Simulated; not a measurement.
At8+, configuration [Xe] 4f14 5d9.

Method: scalar-relativistic Kohn-Sham, LB94 model potential, spin-polarised, spherical densities, finite nucleus; open shells are filled with parallel spins first (spin-orbit coupling, left out, can overturn this in heavy ions); Fermi nuclear charge, rms radius 5.5391 fm; computed with a radial shooting solver on a logarithmic mesh with Libxc functionals.

Energy parts (eV):
part                   energy
kinetic             711421.75
electron-nucleus  -1550763.58
Hartree             228805.39
(The LB94 potential has no energy functional, so no total or exchange-correlation energy is given.)

Orbitals (lengths in bohr, moments of r in powers of bohr; <r^-3> diverges for s and p1/2):
orbital  occ.  eigenvalue (eV)       <r^4>      <r>      <r^2>  <r^-3>
1s down     1        -96281.42   2.937e-07  0.01527  0.0003244       -
1s up       1        -96281.41   2.937e-07  0.01527  0.0003244       -
2s up       1        -17574.31  0.00004168  0.06421   0.004894       -
2s down     1        -17574.26  0.00004168  0.06421   0.004894       -
2p up       3        -14976.97  0.00003541  0.05872   0.004220   34380
2p down     3        -14976.94  0.00003541  0.05872   0.004220   34380
3s up       1        -4386.290    0.001484   0.1657    0.03140       -
3s down     1        -4386.239    0.001484   0.1657    0.03140       -
3p up       3        -3649.025    0.001681   0.1682    0.03279    8081
3p down     3        -3648.972    0.001681   0.1682    0.03279    8080
3d up       5        -2928.758    0.001290   0.1525    0.02718   958.7
3d down     5        -2928.663    0.001290   0.1525    0.02718   958.6
4s up       1        -1124.335     0.03184   0.3635     0.1490       -
4s down     1        -1124.197     0.03186   0.3635     0.1490       -
4p up       3        -883.7196     0.04293   0.3885     0.1712    2014
4p down     3        -883.6134     0.04296   0.3885     0.1713    2013
4d up       5        -614.5025     0.05592   0.4059     0.1897   214.2
4d down     5        -614.4269     0.05596   0.4060     0.1898   214.1
4f up       7        -319.6944     0.07749   0.4150     0.2039   45.63
4f down     7        -319.6522     0.07749   0.4150     0.2040   45.62
5s up       1        -304.9787      0.6599   0.7807     0.6821       -
5s down     1        -304.9276      0.6575   0.7800     0.6809       -
5p up       3        -233.8479       1.103   0.8825     0.8746   428.4
5p down     3        -233.6506       1.099   0.8815     0.8727   430.1
5d up       5        -154.1666       2.481    1.066      1.286   34.43
5d down     4        -153.8032       2.473    1.065      1.284   34.62

The highest occupied level is 5d down at -153.80 eV. The density falls to 0.001 e/bohr^3 at r = 2.49 bohr. The electron density at the nucleus is 3.81e+06 e/bohr^3 (large components only). Summed over all electrons, <r^2> = 24.82 bohr^2, which gives a Langevin (diamagnetic) susceptibility term of -19.7 x 10^-6 cm^3/mol. Spin moment in Bohr magnetons: 1. The spin density at the nucleus is -6.485 e/bohr^3 (1s 0.199, 2s -2.182, 3s 2.241, 4s 2.204, 5s -8.947).

The calculation behind this took 0.24 s (wall time) on one thread (processor not recorded).
